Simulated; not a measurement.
These are the eigenvalues of the occupied orbitals of an atom or ion with whole-number occupations (hartree). Method: scalar-relativistic Kohn-Sham, SOGGA, spin-unpolarised, spherical densities, point nucleus; computed with a radial shooting solver on a logarithmic mesh with Libxc functionals.

| orbital | eigenvalue |
|---|---|
| 1s | -4380.209 |
| 2s | -822.4136 |
| 2p | -680.1898 |
| 3s | -208.4089 |
| 3p | -169.0617 |
| 3d | -135.6213 |
| 4s | -53.47633 |
| 4p | -40.63668 |
| 4d | -27.95418 |
| 4f | -14.57916 |
| 5s | -11.97515 |
| 5p | -7.98168 |
| 5d | -3.84146 |
| 6s | -1.83487 |
| 6p | -0.87991 |
| 7s | -0.15618 |
| 5f | -0.15484 |
| 6d | -0.08105 |

Which element is it, and in what charge state? The configuration may be excited.

Answer. Z = 93, neptunium, charge 0: Np in [Rn] 5f4 6d1 7s2. The list shows which subshells hold electrons but not how many an open one holds; the 1s level, -4380.2 hartree, gives Z - s = 93.6 by -(Z - s)^2/2, which with screening and relativity narrows Z to a few neighbours, and the depths of the outer levels then fix element, charge and occupations together.

Timing: the calculation behind this took 0.21 s on one thread (processor not recorded).
